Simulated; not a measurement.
Reactions of GeH8OSi2, SMILES `[SiH3]O[SiH2][GeH3]`.

Program: an electronic-structure code. Geometries: PBE0-D4/def2-TZVP. ΔE: electronic, gas phase. CCSD(T)/CBS is the MP2 limit (def2-TZVPP, def2-QZVPP) plus CCSD(T) − MP2 in def2-TZVPP, frozen cores. This one scheme is used for every species. DFT in def2-TZVPP. Open shells (•) are unrestricted, without spin–orbit coupling. def2 core potentials past Kr. For Br, Ge, Sb, Se outer-core shells are correlated without core-valence functions, which leaves a few kJ/mol of doubt a bond. Scalar relativity is left out up to krypton. Each species was taken in one conformer, which may not be the lowest.

```
                                                                    reaction  PBE-D4 (kJ/mol)  r2SCAN-D4 (kJ/mol)  HF/CBS(def2) (kJ/mol)
                          `[SiH3]O[SiH2][GeH3]` → `[SiH3]O[SiH3]` + `[GeH2]`              188                 198                    141
                          `[SiH3]O[SiH2][GeH3]` → `O[SiH2][GeH3]` + `[SiH2]`              329                 357                    344
                              `[SiH3]O[SiH2][GeH3]` → `O[SiH]([SiH3])[GeH3]`               75                  95                    138
                `[SiH3]O[SiH2][GeH3]` + CH₃SH → `CS[SiH2][GeH3]` + `O[SiH3]`               25                  36                     70
                        `[SiH3]O[SiH2][GeH3]` → `[SiH3][O][GeH3]` + `[SiH2]`              322                 338                    291
         `[SiH3]O[SiH2][GeH3]` + `C=CC` → `C=[C](C)[GeH3]` + `[SiH3]O[SiH3]`               36                  31                     23
                        `[SiH3]O[SiH2][GeH3]` → `[GeH3]`• + `[SiH2]O[SiH3]`•              307                 299                    224
                      `[SiH3]O[SiH2][GeH3]` + HBr → `[SiH3]O[SiH2]Br` + GeH₄              -85                 -96                   -111
`[SiH3]O[SiH2][GeH3]` + `[GeH3][SeH]` → `[GeH3][Se][GeH3]` + `[SiH3]O[SiH3]`              -41                 -47                    -62
`[SiH3]O[SiH2][GeH3]` + `[CH3][SbH2]` → `[CH3][SbH][SiH3]` + `O[SiH2][GeH3]`               50                  67                    102
```

(1) Give the CCSD(T)/CBS values in the same order. (Best estimate.)

Largest T1 diagnostic: 0.014, for `[SiH2]`.

Results:

(1) Computed: 181, 340, 103, 40, 316, 23, 328, -97, -52, 68 kJ/mol.

Wall times of runs on species here (2 to 12 atoms): PBE-D4/def2-TZVPP single point (21 runs), 0.3 to 6.5 s each on 2 to 4 threads; r2SCAN-D4/def2-TZVPP single point (21 runs), 0.55 to 14 s each on 2 to 4 threads; MP2/def2-QZVPP single point (15 runs), 2.6 to 38 s each on 2 to 4 threads, plus one NVIDIA H100 GPU for one of the runs; PBE0-D4/def2-TZVP vibrational analysis (20 runs), 0.9 s to 3.6 min each on 2 to 4 threads, plus one NVIDIA H100 GPU for one of the runs. They ran on various AMD EPYC, Arm Neoverse and Intel Xeon processors (where recorded). Some hosts and some GPUs were shared with other jobs. The program was a development build.
